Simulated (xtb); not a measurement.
xtb input (GFN1-xTB):

```bash
xtb mol.xyz --gfn 1 --sp --chrg -1 --uhf 1
```
mol.xyz:
```
4

As     0.01441546     0.01990738     0.05382047
H     -0.74881584    -1.03350634    -0.75816386
H     -1.19082544     1.15022297    -0.50923401
H      1.46393108    -0.77366026    -0.50867770
```

Output:

```
-----------------------------------------------------------
     |                   =====================                   |
     |                           x T B                           |
     |                   =====================                   |
     |                         S. Grimme                         |
     |          Mulliken Center for Theoretical Chemistry        |
     |                    University of Bonn                     |
      -----------------------------------------------------------

   xtb is free software: you can redistribute it and/or modify it under
   the terms of the GNU Lesser General Public License as published by
   the Free Software Foundation, either version 3 of the License, or
   (at your option) any later version.

   xtb is distributed in the hope that it will be useful,
   but WITHOUT ANY WARRANTY; without even the implied warranty of
   MERCHANTABILITY or FITNESS FOR A PARTICULAR PURPOSE.  See the
   GNU Lesser General Public License for more details.

   Cite this work as:
   * C. Bannwarth, E. Caldeweyher, S. Ehlert, A. Hansen, P. Pracht,
     J. Seibert, S. Spicher, S. Grimme, WIREs Comput. Mol. Sci., 2020, 11,
     e01493. DOI: 10.1002/wcms.1493

   for GFN2-xTB:
   * C. Bannwarth, S. Ehlert and S. Grimme., J. Chem. Theory Comput., 2019,
     15, 1652-1671. DOI: 10.1021/acs.jctc.8b01176
   for GFN1-xTB:
   * S. Grimme, C. Bannwarth, P. Shushkov, J. Chem. Theory Comput., 2017,
     13, 1989-2009. DOI: 10.1021/acs.jctc.7b00118
   for GFN0-xTB:
   * P. Pracht, E. Caldeweyher, S. Ehlert, S. Grimme, ChemRxiv, 2019, preprint.
     DOI: 10.26434/chemrxiv.8326202.v1
   for GFN-FF:
   * S. Spicher and S. Grimme, Angew. Chem. Int. Ed., 2020, 59, 15665-15673.
     DOI: 10.1002/anie.202004239

   for ALPB and GBSA implicit solvation:
   * S. Ehlert, M. Stahn, S. Spicher, S. Grimme, J. Chem. Theory Comput.,
     2021, 17, 4250-4261. DOI: 10.1021/acs.jctc.1c00471

   for ddCOSMO and CPCM-X implicit solvation:
   * M. Stahn, S. Ehlert, S. Grimme, J. Phys. Chem. A,
     2023, XX, XXXX-XXXX. DOI: 10.1021/acs.jpca.3c04382

   for DFT-D4:
   * E. Caldeweyher, C. Bannwarth and S. Grimme, J. Chem. Phys., 2017,
     147, 034112. DOI: 10.1063/1.4993215
   * E. Caldeweyher, S. Ehlert, A. Hansen, H. Neugebauer, S. Spicher,
     C. Bannwarth and S. Grimme, J. Chem. Phys., 2019, 150, 154122.
     DOI: 10.1063/1.5090222
   * E. Caldeweyher, J.-M. Mewes, S. Ehlert and S. Grimme, Phys. Chem. Chem. Phys.
     2020, 22, 8499-8512. DOI: 10.1039/D0CP00502A

   for sTDA-xTB:
   * S. Grimme and C. Bannwarth, J. Chem. Phys., 2016, 145, 054103.
     DOI: 10.1063/1.4959605

   in the mass-spec context:
   * V. Asgeirsson, C. Bauer and S. Grimme, Chem. Sci., 2017, 8, 4879.
     DOI: 10.1039/c7sc00601b
   * J. Koopman and S. Grimme, ACS Omega 2019, 4, 12, 15120-15133.
     DOI: 10.1021/acsomega.9b02011

   for metadynamics refer to:
   * S. Grimme, J. Chem. Theory Comput., 2019, 155, 2847-2862
     DOI: 10.1021/acs.jctc.9b00143

   for SPH calculations refer to:
   * S. Spicher and S. Grimme, J. Chem. Theory Comput., 2021, 17, 1701-1714
     DOI: 10.1021/acs.jctc.0c01306

   for ONIOM refer to:
   * C. Plett, A. Katbashev, S. Ehlert, S. Grimme, M. Bursch,
     Phys. Chem. Chem. Phys., 2023, 25, 17860-17868. DOI: 10.1039/D3CP02178E

   for DIPRO refer to:
   * J. Kohn, N. Gildemeister, S. Grimme, D. Fazzi, A. Hansen,
     J. Chem. Phys., 2023, just accepted.

   for PTB refer to:
   * S. Grimme, M. Mueller, A. Hansen, J. Chem. Phys., 2023, 158, 124111.
     DOI: 10.1063/5.0137838

   with help from (in alphabetical order)
   P. Atkinson, C. Bannwarth, F. Bohle, G. Brandenburg, E. Caldeweyher
   M. Checinski, S. Dohm, S. Ehlert, S. Ehrlich, I. Gerasimov, C. Hölzer
   A. Katbashev, J. Kohn, J. Koopman, C. Lavigne, S. Lehtola, F. März, M. Müller,
   F. Musil, H. Neugebauer, J. Pisarek, C. Plett, P. Pracht, F. Pultar,
   J. Seibert, P. Shushkov, S. Spicher, M. Stahn, M. Steiner, T. Strunk,
   J. Stückrath, T. Rose, and J. Unsleber

   ID    Z sym.   atoms
    1   33 As     1
    2    1 H      2-4

           -------------------------------------------------
          |                Calculation Setup                |
           -------------------------------------------------

           -------------------------------------------------
          |                 G F N 1 - x T B                 |
           -------------------------------------------------

        Reference                      10.1021/acs.jctc.7b00118
      * Hamiltonian:
        H0-scaling (s, p, d)           1.850000    2.250000    2.000000
        zeta-weighting                 0.000000
      * Dispersion:
        s8                             2.400000
        a1                             0.630000
        a2                             5.000000
        s9                             0.000000
      * Repulsion:
        kExp                           1.500000
        rExp                           1.000000
      * Coulomb:
        alpha                          2.000000
        third order                    atomic
        anisotropic                    false
      * Halogen bond correction:
        rad-scale                      1.300000
        damping                        0.440000

          ...................................................
          :                      SETUP                      :
          :.................................................:
          :  # basis functions                  16          :
          :  # atomic orbitals                  15          :
          :  # shells                            9          :
          :  # electrons                         9          :
          :  # halogen bonds                     0          :
          :  max. iterations                   250          :
          :  Hamiltonian                  GFN1-xTB          :
          :  restarted?                      false          :
          :  GBSA solvation                  false          :
          :  PC potential                    false          :
          :  electronic temp.          300.0000000     K    :
          :  accuracy                    1.0000000          :
          :  -> integral cutoff          0.2500000E+02      :
          :  -> integral neglect         0.1000000E-07      :
          :  -> SCF convergence          0.1000000E-05 Eh   :
          :  -> wf. convergence          0.2000000E-04 e    :
          :  Broyden damping             0.4000000          :
          :  net charge                         -1          :
          :  unpaired electrons                  1          :
          ...................................................

 iter      E             dE          RMSdq      gap      omega  full diag
   1     -2.3391557 -0.233916E+01  0.129E+01    0.09       0.0  T
   2     -3.1910202 -0.851864E+00  0.139E+01    2.25       1.0  T
   3     -4.0407745 -0.849754E+00  0.194E+00    3.56       1.0  T
   4     -4.0409829 -0.208455E-03  0.149E+00    3.56       1.0  T
   5     -4.0410847 -0.101805E-03  0.141E-01    3.56       1.0  T
   6     -4.0411467 -0.619780E-04  0.290E-02    3.56       1.7  T
   7     -4.0411520 -0.527432E-05  0.929E-04    3.56      53.8  T
   8     -4.0411520  0.276858E-07  0.266E-03    3.56      18.8  T
   9     -4.0411520 -0.353427E-07  0.690E-06    3.56    7250.1  T
  10     -4.0411520 -0.239808E-12  0.181E-06    3.56   27685.9  T

   *** convergence criteria satisfied after 10 iterations ***

         #    Occupation            Energy/Eh            Energy/eV
      -------------------------------------------------------------
         1        2.0000           -0.3773073             -10.2671
         2        2.0000           -0.1823164              -4.9611
         3        2.0000           -0.1588021              -4.3212
         4        2.0000           -0.0839200              -2.2836
         5        1.0000            0.0350300               0.9532 (HOMO)
         6                          0.1659827               4.5166 (LUMO)
         7                          0.1762116               4.7950
         8                          0.2065290               5.6199
         9                          0.2124832               5.7820
        10                          0.2311110               6.2889
       ...                                ...                  ...
        15                          1.0739779              29.2244
      -------------------------------------------------------------
                  HL-Gap            0.1309527 Eh            3.5634 eV
             Fermi-level            0.0380306 Eh            1.0349 eV

 SCC (total)                   0 d,  0 h,  0 min,  0.002 sec
 SCC setup                      ...        0 min,  0.000 sec (  3.936%)
 Dispersion                     ...        0 min,  0.000 sec (  1.893%)
 classical contributions        ...        0 min,  0.000 sec (  0.790%)
 integral evaluation            ...        0 min,  0.000 sec ( 22.462%)
 iterations                     ...        0 min,  0.001 sec ( 43.887%)
 molecular gradient             ...        0 min,  0.000 sec ( 21.758%)
 printout                       ...        0 min,  0.000 sec (  4.913%)

         :::::::::::::::::::::::::::::::::::::::::::::::::::::
         ::                     SUMMARY                     ::
         :::::::::::::::::::::::::::::::::::::::::::::::::::::
         :: total energy              -4.036401277707 Eh    ::
         :: gradient norm              0.049768229228 Eh/a0 ::
         :: HOMO-LUMO gap              3.563404642705 eV    ::
         ::.................................................::
         :: SCC energy                -4.041151991674 Eh    ::
         :: -> electrostatic           0.141294854478 Eh    ::
         :: repulsion energy           0.005275973816 Eh    ::
         :: dispersion energy         -0.000525259848 Eh    ::
         :: halogen bond corr.         0.000000000000 Eh    ::
         :: add. restraining           0.000000000000 Eh    ::
         :: total charge              -1.000000000000 e     ::
         :::::::::::::::::::::::::::::::::::::::::::::::::::::

           -------------------------------------------------
          |                Property Printout                |
           -------------------------------------------------

    * Orbital Energies and Occupations

         #    Occupation            Energy/Eh            Energy/eV
      -------------------------------------------------------------
         1        2.0000           -0.3773073             -10.2671
         2        2.0000           -0.1823164              -4.9611
         3        2.0000           -0.1588021              -4.3212
         4        2.0000           -0.0839200              -2.2836
         5        1.0000            0.0350300               0.9532 (HOMO)
         6                          0.1659827               4.5166 (LUMO)
         7                          0.1762116               4.7950
         8                          0.2065290               5.6199
         9                          0.2124832               5.7820
        10                          0.2311110               6.2889
        11                          0.2487183               6.7680
        12                          0.2487183               6.7680
        13                          0.5543938              15.0858
        14                          0.6141937              16.7131
        15                          1.0739779              29.2244
      -------------------------------------------------------------
                  HL-Gap            0.1309527 Eh            3.5634 eV
             Fermi-level            0.0380306 Eh            1.0349 eV

  Mulliken/CM5 charges         n(s)   n(p)   n(d)
     1As   -0.08125 -0.20563   1.833  2.900  0.348
     2H    -0.20597 -0.14900   1.206  0.000  0.000
Note: The following floating-point exceptions are signalling: IEEE_DENORMAL
normal termination of xtb
     3H    -0.35639 -0.32268   1.356  0.000  0.000
     4H    -0.35639 -0.32268   1.356  0.000  0.000

Wiberg/Mayer (AO) data.
largest (>0.10) Wiberg bond orders for each atom

 ---------------------------------------------------------------------------
     #   Z sym  total        # sym  WBO       # sym  WBO       # sym  WBO
 ---------------------------------------------------------------------------
     1  33 As   2.673 --     2 H    0.953     3 H    0.860     4 H    0.860
     2   1 H    0.975 --     1 As   0.953
     3   1 H    0.884 --     1 As   0.860
     4   1 H    0.884 --     1 As   0.860
 ---------------------------------------------------------------------------

Topologies differ in total number of bonds
Writing topology from bond orders to xtbtopo.mol

 dipole moment from electron density (au)
     X       Y       Z
  -0.0695  -0.0957   0.6572  total (Debye):    1.697

           -------------------------------------------------
          | TOTAL ENERGY               -4.036401277707 Eh   |
          | GRADIENT NORM               0.049768229228 Eh/α |
          | HOMO-LUMO GAP               3.563404642705 eV   |
           -------------------------------------------------

------------------------------------------------------------------------
------------------------------------------------------------------------
 total:
 SCF:
```
